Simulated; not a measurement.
Question: The mean radii <r> (bohr) of the occupied orbitals of an atom or ion are listed with their occupations. Calculated with a radial shooting solver on a logarithmic mesh with Libxc functionals: scalar-relativistic Kohn-Sham, BLYP, spin-polarised, spherical densities, point nucleus.

orbital  occ.      <r>
1s down     1  0.01007
1s up       1  0.01007
2s up       1  0.04236
2s down     1  0.04236
2p up       3  0.04256
2p down     3  0.04256
3s up       1   0.1106
3s down     1   0.1106
3p up       3   0.1202
3p down     3   0.1202
3d up       5   0.1107
3d down     5   0.1107
4s up       1   0.2361
4s down     1   0.2361
4p up       3   0.2647
4p down     3   0.2647
4d up       5   0.2734
4d down     5   0.2734
4f up       7   0.2601
4f down     7   0.2601
5s up       1   0.4680
5s down     1   0.4680
5p up       3   0.5419
5p down     3   0.5419
5d up       5   0.6138
5d down     5   0.6137
6s up       1   0.9710
6s down     1   0.9700
5f up       7   0.7527
5f down     7   0.7520
6p up       3    1.230
6p down     3    1.229
6d up       5    1.873
6d down     4    1.884
7d up       1    10.42

Name the element and its charge. Open shells, if any, are filled with parallel spins first.

Answer: Z = 110, darmstadtium, charge 0: Ds in [Rn] 5f14 6d9 7d1. The 1s radius gives Z: for a bare nucleus <r> = (2 gamma + 1)/(2Z) with gamma = sqrt(1 - (Z/c)^2), 0.009967 bohr for Z = 110, and screening makes it slightly larger (0.01007 here). The occupations add up to 110, and the charge is Z minus that.

The run behind this took 0.6 s on one thread (processor not recorded).
